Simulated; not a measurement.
`[GeH3][NH][GeH3]` + `CO[SiH](C)F` → `CO[Si](C)(F)[GeH3]` + `[NH2][GeH3]`  (formal exchange of groups at a Ge–N bond)

Gas-phase electronic energies from the program, PBE0-D4/def2-TZVP geometries. CCSD(T)/CBS adds triple-zeta CCSD(T) − MP2 to the extrapolated MP2 energy (def2 sets, frozen cores). Functionals use def2-TZVPP. For Ge outer-core shells are correlated without core-valence functions, which leaves a few kJ/mol of doubt a bond. Scalar relativity is left out up to krypton. Each species was taken in one conformer, which may not be the lowest.

`[GeH3][NH][GeH3]`:

Z-matrix (Å, degrees):
```
Ge
N 1 1.837
H 1 1.538 2 108.1
H 1 1.546 2 113.1 3 120.6
H 1 1.536 2 106.5 3 -119.6
Ge 2 1.837 1 123.9 3 164.1
H 2 1.010 1 113.9 3 -49.7
H 6 1.538 2 108.1 1 -164.1
H 6 1.546 2 113.1 1 75.3
H 6 1.536 2 106.5 1 -44.5
```

`CO[SiH](C)F`:

```xyz
12

C    -0.531    0.982   -1.821
O     0.010    0.771   -0.535
Si   -0.132   -0.611    0.314
C     0.865   -0.444    1.855
F    -1.668   -0.854    0.700
H    -0.034    1.846   -2.265
H    -0.371    0.116   -2.473
H    -1.604    1.184   -1.764
H     0.245   -1.767   -0.539
H     0.531    0.419    2.435
H     1.922   -0.306    1.615
H     0.767   -1.336    2.477
```

`CO[Si](C)(F)[GeH3]`:

```xyz
15

C     0.013   -1.157   -2.039
O     0.541   -1.075   -0.733
Si   -0.156   -0.318    0.533
C     0.970   -0.534    1.981
F    -1.561   -1.029    0.858
Ge   -0.679    1.955    0.019
H    -0.854   -1.823   -2.070
H    -0.287   -0.173   -2.416
H     0.788   -1.556   -2.695
H     1.932   -0.051    1.796
H     0.533   -0.098    2.882
H     1.148   -1.598    2.162
H    -1.634    2.073   -1.182
H     0.598    2.745   -0.318
H    -1.352    2.640    1.222
```

`[NH2][GeH3]`:

Z-matrix (Å, degrees):
```
Ge
N 1 1.843
H 1 1.536 2 106.9
H 1 1.548 2 114.5 3 -120.5
H 1 1.536 2 106.8 3 119.0
H 2 1.011 1 113.7 3 59.1
H 2 1.011 1 113.6 3 -176.9
```

```
             species  PBE-QIDH energy (Eh)
  `[GeH3][NH][GeH3]`           -4211.73923
       `CO[SiH](C)F`            -544.71176
`CO[Si](C)(F)[GeH3]`           -2622.32852
       `[NH2][GeH3]`           -2134.12226
```

**Question.** Work out ΔE.

**Answer.** ΔE = (-2622.32852) + (-2134.12226) − (-4211.73923) − (-544.71176) = 0.00021 Eh = +0.6 kJ/mol. CCSD(T)/CBS gives +0.2 kJ/mol.

**Question.** What do rigid-rotor, harmonic-oscillator terms from PBE0-D4/def2-TZVP frequencies (298.15 K, 1 bar) make of the CCSD(T)/CBS value? (An estimate is asked.)

**Answer.** The program gave: ΔZPE = +3.8 kJ/mol, ΔH = +6.1 kJ/mol, ΔS = 2 J/(mol·K), ΔG = +5.3 kJ/mol.

Largest T1 diagnostic among the species: 0.012.

From r2SCAN to r2SCAN0 (25 % exact exchange), in def2-TZVPP and without D4, ΔE moves by +3.4 kJ/mol. In def2-TZVPP, CCSD(T) changes the Hartree–Fock value by −17.2 kJ/mol (the triples alone add −1.8 kJ/mol) and MP2 changes it by −12.1 kJ/mol.

Wall-clock times of runs on species here (7 to 15 atoms): PBE0-D4/def2-TZVPP single point (4 runs), 1.4 to 13 s each on 2 to 4 threads, plus one NVIDIA H100 GPU for one of the runs; PBE0-D4/def2-TZVP relaxation (4 runs), 9 to 64 s each on 2 to 4 threads, plus one NVIDIA H100 GPU for one of the runs; CCSD(T)/def2-TZVPP single point (4 runs), 19 s to 4 min each on 2 to 4 threads, plus one NVIDIA H100 GPU for one of the runs; PBE0-D4/def2-TZVP vibrational analysis (4 runs), 38 s to 4.8 min each on 2 to 4 threads, plus one NVIDIA H100 GPU for one of the runs. They ran on AMD EPYC 7R13 or Arm Neoverse V1 (where recorded). Some hosts and some GPUs were shared, so the times are rough. The program was a development build.
